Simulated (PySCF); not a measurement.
Start geometry of `[SiH3]CC1=CN=C[N]1` [radical] from GFN2-xTB (Å):
```
atom  x, y, z in Å
Si1   -2.0423   -0.5190    0.7225
C2    -0.8531    0.3428   -0.5489
C3     0.4925    0.1868   -0.0440
C4     1.2610    1.1059    0.7729
N5     2.4266    0.5698    1.0306
C6     2.3722   -0.6516    0.4160
N7     1.2462   -0.9134   -0.2259
H8    -3.3887   -0.3098    0.1861
H9    -1.6912   -1.9307    0.7950
H10   -1.8886    0.1521    2.0128
H11   -0.9774   -0.1700   -1.5002
H12   -1.1306    1.3905   -0.6408
H13    0.9775    2.0852    1.1067
H14    3.1952   -1.3393    0.4549
```

Problem. What comes out of this run: PySCF 2.14.0, PBE0-D3(BJ)/def2-SVP geometry optimisation, gas phase?

Solution. 
```
atom  x, y, z in Å
Si1   -2.5740   -0.8543    0.8932
C2    -1.3098   -0.0740   -0.3082
C3     0.0622   -0.2299    0.1930
C4     0.8326    0.7074    1.0309
N5     1.9986    0.1805    1.3038
C6     1.9460   -1.0362    0.6661
N7     0.8102   -1.3128   -0.0014
H8    -3.9477   -0.6397    0.3457
H9    -2.2988   -2.3116    1.0303
H10   -2.4649   -0.1924    2.2274
H11   -1.4249   -0.6003   -1.2690
H12   -1.5801    0.9860   -0.4354
H13    0.5206    1.6940    1.3843
H14    2.7861   -1.7345    0.7018
```

The energy falls by 10.7 kJ/mol over 6 energy and gradient evaluations, the largest force component goes from 0.0172 to 3.8e-04 Eh/bohr, and the atoms move by 0.065 Å rms after alignment. Among the bonds, Si1–C2 and Si1–H9 change most and about equally (-0.032 to +0.033 Å). Bonds longer at the end by more than 0.005 Å: 11 of 14; shorter: 2. Among the angles that change most is Si1–C2–C3, from 107.1° to 111.1°. Rotational constants go from 5610, 1327, 1254 to 5712, 1279, 1204 MHz. The orientation of the end geometry is arbitrary; only internal coordinates are fixed.

The run used 137 basis functions and 54 SCF cycles in all. Hardware: an Arm Neoverse N1 with one thread, no GPU, on a shared host. Cost: 2.1 min of wall time.

Whether it is a minimum is left open (no frequencies). ⟨S²⟩ = 0.769 (exact for a doublet: 0.75).

One conformer stands for the species.
